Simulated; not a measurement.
Reactions of CH6OS2Si (`OC(S)S[SiH3]`).

Calculated with an electronic-structure code (gas phase, PBE0-D4/def2-TZVP geometries, no zero-point term in ΔE). CCSD(T)/CBS adds triple-zeta CCSD(T) − MP2 to the extrapolated MP2 energy (def2 sets, frozen cores). This one scheme is used for every species. DFT in def2-TZVPP. Elements past krypton have def2 core potentials. For Ge, In, Te outer-core shells are correlated without core-valence functions, which leaves a few kJ/mol of doubt a bond. Scalar relativity is left out up to krypton. Each species was taken in one conformer, which may not be the lowest.

```json
{"reaction": "`OC(S)S[SiH3]` + `[CH3][AlH][TeH]` → `[CH3][AlH][Te][SiH3]` + `OC(S)S`", "r2SCAN-D4 (eV)": "-0.03", "PBE-D4 (eV)": "-0.06", "PBE0-D4 (eV)": "-0.07", "CCSD(T)/CBS(def2) (eV)": "-0.06"}
{"reaction": "`OC(S)S[SiH3]` + `NCCO` → `OCCN[SiH3]` + `OC(S)S`", "r2SCAN-D4 (eV)": "0.16", "PBE-D4 (eV)": "0.20", "PBE0-D4 (eV)": "0.19", "CCSD(T)/CBS(def2) (eV)": "0.16"}
{"reaction": "`OC(S)S[SiH3]` + NH₃ → `NC(O)S[SiH3]` + H₂S", "r2SCAN-D4 (eV)": "-0.06", "PBE-D4 (eV)": "-0.02", "PBE0-D4 (eV)": "-0.06", "CCSD(T)/CBS(def2) (eV)": "-0.03"}
{"reaction": "`OC(S)S[SiH3]` + `[OH][Ge][Cl]` → `[SiH3][O][Ge][Cl]` + `OC(S)S`", "r2SCAN-D4 (eV)": "-0.32", "PBE-D4 (eV)": "-0.22", "PBE0-D4 (eV)": "-0.27", "CCSD(T)/CBS(def2) (eV)": "-0.38"}
{"reaction": "`OC(S)S[SiH3]` + `BN[SiH2]C` → `BN([SiH3])[SiH2]C` + `OC(S)S`", "r2SCAN-D4 (eV)": "0.23", "PBE-D4 (eV)": "0.27", "PBE0-D4 (eV)": "0.24", "CCSD(T)/CBS(def2) (eV)": "0.17"}
{"reaction": "`OC(S)S[SiH3]` + `[OH][In]([SH])[O][SiH3]` → `[SiH3][O][In]([SH])[O][SiH3]` + `OC(S)S`", "r2SCAN-D4 (eV)": "-0.37", "PBE-D4 (eV)": "-0.24", "PBE0-D4 (eV)": "-0.32", "CCSD(T)/CBS(def2) (eV)": "-0.44"}
{"reaction": "`OC(S)S[SiH3]` + CH₄ → `CC(O)S` + `[SiH3]S`", "r2SCAN-D4 (eV)": "0.05", "PBE-D4 (eV)": "0.10", "PBE0-D4 (eV)": "0.02", "CCSD(T)/CBS(def2) (eV)": "-0.01"}
{"reaction": "`OC(S)S[SiH3]` + `OCS` → `OC([SiH3])S` + `OC(S)S`", "r2SCAN-D4 (eV)": "0.81", "PBE-D4 (eV)": "0.77", "PBE0-D4 (eV)": "0.81", "CCSD(T)/CBS(def2) (eV)": "0.80"}
{"reaction": "`OC(S)S[SiH3]` + `[CH3][GeH]([CH3])[Cl]` → `[CH3][GeH]([SiH3])[Cl]` + `CSC(O)S`", "r2SCAN-D4 (eV)": "0.88", "PBE-D4 (eV)": "0.78", "PBE0-D4 (eV)": "0.82", "CCSD(T)/CBS(def2) (eV)": "0.90"}
```

Largest T1 diagnostic: 0.016, for `[OH][In]([SH])[O][SiH3]`.

Wall times of runs on species here (3 to 15 atoms): PBE-D4/def2-TZVPP single point (23 runs), 0.2 to 8.5 s each on 2 to 4 threads, plus one NVIDIA H100 GPU for 2 of the runs; r2SCAN-D4/def2-TZVPP single point (23 runs), 0.45 to 11 s each on 2 to 4 threads, plus one NVIDIA H100 GPU for 2 of the runs; PBE0-D4/def2-TZVP relaxation (23 runs), 0.6 to 99 s each on 2 to 4 threads, plus one NVIDIA H100 GPU for 2 of the runs; PBE0-D4/def2-TZVP vibrational analysis (18 runs), 1.7 s to 4.9 min each on 2 to 4 threads, plus one NVIDIA H100 GPU for one of the runs. They ran on various AMD EPYC, Arm Neoverse and Intel Xeon processors (where recorded). Some hosts and some GPUs were shared with other jobs. The program was a development build.
